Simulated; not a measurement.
Results of a calculation; reference values are marked as such.
Question: Ds I, configuration [Rn] 5f14 6d9 7s1 (a chosen configuration; the ground configuration is not known). Code: a radial shooting solver on a logarithmic mesh with Libxc functionals. Model: scalar-relativistic Kohn-Sham, PBE, spin-polarised, spherical densities, finite nucleus; open shells are filled with parallel spins first (spin-orbit coupling, left out, can overturn this in heavy ions); Fermi nuclear charge, rms radius 6.05 fm (estimated from 0.836 A^(1/3) + 0.57 fm). Some entries of the table are withheld. Estimate them.

orbital,occ.,eigenvalue (eV),<r^2> (bohr^2)
1s up,1,-182918.3,0.0001500
1s down,1,-182918.3,0.0001500
2s up,1,-36898.03,0.002185
2s down,1,-36897.99,0.002185
2p up,3,-28088.05,0.002232
2p down,3,-28088.02,0.002232
3s up,1,-9832.149,0.01419
3s down,1,-9832.131,0.01419
3p up,3,-7474.987,0.01680
3p down,3,-7474.970,0.01680
3d up,5,-5985.794,0.01431
3d down,5,-5985.767,0.01431
4s up,1,-2772.247,0.06346
4s down,1,-2772.214,0.06346
4p up,3,-2008.889,0.07953
4p down,3,-2008.857,0.07953
4d up,5,-1441.914,0.08579
4d down,5,-1441.877,0.08579
4f up,7,-907.4061,0.07802
4f down,7,-907.3706,0.07802
5s up,1,-699.5643,0.2469
5s down,1,-699.4930,0.2469
5p up,3,-447.2075,0.3294
5p down,3,-447.1416,0.3294
5d up,5,-242.9108,0.4265
5d down,5,-242.8393,0.4264
6s up,1,-118.1140,1.060
6s down,1,-117.8676,1.058
5f up,7,-55.7218,0.6617
5f down,7,-55.5927,0.6597
6p up,3,-52.8829,1.702
6p down,3,-52.3854,1.691
7s up,1,(1),(2)
7s down,0,(3),(4)
6d up,5,(5),4.483
6d down,4,(6),4.516

Answer: 
(1) 7s up eigenvalue (eV): -8.4154
(2) 7s up <r^2> (bohr^2): 7.898
(3) 7s down eigenvalue (eV): -7.3895
(4) 7s down <r^2> (bohr^2): 8.195
(5) 6d up eigenvalue (eV): -6.1068
(6) 6d down eigenvalue (eV): -5.1892

The calculation behind this took 0.39 s on one thread (processor not recorded).
